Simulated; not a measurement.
Cost and result up the ladder for Cu(acnac)(C2H4) (C₇H₁₂CuNO) (22 atoms). Charge 0, multiplicity 1. Geometry: r2SCAN-D4/def2-SVP.

Cartesian coordinates in Å:
```
Cu -0.1719 -0.3668 -1.4490
O -0.7054 -1.3600 0.1053
C -0.5155 -0.9359 1.2938
C -0.9980 -1.8454 2.4043
C 0.0929 0.2795 1.6538
C 0.6177 1.2495 0.7659
C 1.2755 2.4619 1.3823
N 0.5868 1.1344 -0.5508
H -0.1570 -2.1631 3.0416
H -1.7183 -1.3242 3.0547
H -1.4764 -2.7330 1.9707
H 0.1750 0.4934 2.7227
H 0.7127 2.8198 2.2570
H 1.3635 3.2863 0.6586
H 2.2895 2.2038 1.7314
H 1.0127 1.9303 -1.0222
C -0.6965 -1.4254 -3.0487
C -0.0737 -0.2324 -3.4266
H -0.1408 -2.3702 -3.0256
H -1.7891 -1.5168 -3.0487
H -0.6657 0.6336 -3.7470
H 0.9821 -0.2194 -3.7236
```

The program on 4 threads of Arm Neoverse V1 on a shared host. Times are rough, and most runs start from the orbitals of an earlier one. No level here is sound enough to serve as a yardstick. Binding counts from free atoms at the same level (Cu doublet, O triplet, C triplet, N quartet, H doublet; other spins of the atoms weren't run), without zero-point energy or a counterpoise term.

The 6-31G sets use Cartesian d functions. LC-ωPBE has ω = 0.4 bohr⁻¹. B3LYP takes the VWN-RPA correlation.

Run but left out: HF/STO-3G, HF/6-31G (restricted singlet, unstable in another Hartree–Fock run and untested here); MP2/def2-SVP (restricted singlet, unstable towards broken spin symmetry).

| level | functions | wall time |
| --- | --- | --- |
| B3LYP-D4/6-31G | 134 | 4.5 s |
| PBE-D4/def2-SVP | 217 | 4.9 s |
| LDA (SPW92)/def2-TZVP | 396 | 6.5 s |
| PBE0-D4/def2-SVP | 217 | 9 s |
| PBE-D4/def2-TZVP | 396 | 11 s |
| LC-ωPBE/def2-TZVP | 396 | 15 s |
| r2SCAN-D4/def2-TZVP (with forces) | 396 | 23 s |
| PBE0-D4/def2-TZVP | 396 | 24 s |

Estimate what each level gives for the binding energy per atom (eV).


```csv
level,binding energy per atom (eV),remarks
B3LYP-D4/6-31G,4.32,restricted SCF unstable in HF
PBE-D4/def2-SVP,4.52,restricted SCF unstable in HF
LDA (SPW92)/def2-TZVP,4.99,restricted SCF unstable in HF
PBE0-D4/def2-SVP,4.41,restricted SCF unstable in HF
PBE-D4/def2-TZVP,4.44,restricted SCF unstable in HF
LC-ωPBE/def2-TZVP,4.30,restricted SCF unstable in HF
r2SCAN-D4/def2-TZVP (with forces),4.34,restricted SCF unstable in HF
PBE0-D4/def2-TZVP,4.33,restricted SCF unstable in HF
```
